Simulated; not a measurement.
The nuclear charge of neutral darmstadtium is varied continuously with 110 electrons held in [Rn] 5f14 6d9 7s1 (a fixed model configuration). All-electron calculation, scalar-relativistic Kohn-Sham, SCAN, spin-polarised, spherical densities, finite nucleus; open shells are filled with parallel spins first (spin-orbit coupling, left out, can overturn this in heavy ions); meta-GGA in the generalised Kohn-Sham scheme; Fermi nuclear charge, rms radius 6.05 fm (estimated from 0.836 A^(1/3) + 0.57 fm). Program: a radial shooting solver on a logarithmic mesh with Libxc functionals. By the Hellmann-Feynman theorem dE/dZ = E(electron-nucleus)/Z, the electronic potential at the nucleus (averaged over a nucleus of fixed radius). The scalar-relativistic energy here is not variational (the density holds large components alone), so the two differ by a part that grows with Z.

Z       E (hartree)  E(electron-nucleus)/Z (hartree)  HOMO  e(HOMO) (eV)  <r> HOMO (bohr)
109.75  -44407.6118                         -1070.20    6d        -3.223            1.979
110     -44681.0142                         -1075.15    6d        -5.479            1.923
110.25  -44955.7108                         -1080.13    6d        -7.893            1.874
110.5   -45231.7081                         -1085.13    6d       -10.450            1.830
110.75  -45509.0126                         -1090.15    6d       -13.139            1.790
111     -45787.6310                         -1095.21    6d       -15.950            1.754

The central difference of E at Z = 110 is -1096.198 hartree, to compare with the third column; the second derivative is -20.7 hartree.

Cost: 6 timed runs behind this took 0.26 s of wall time each, on one thread (processor not recorded).
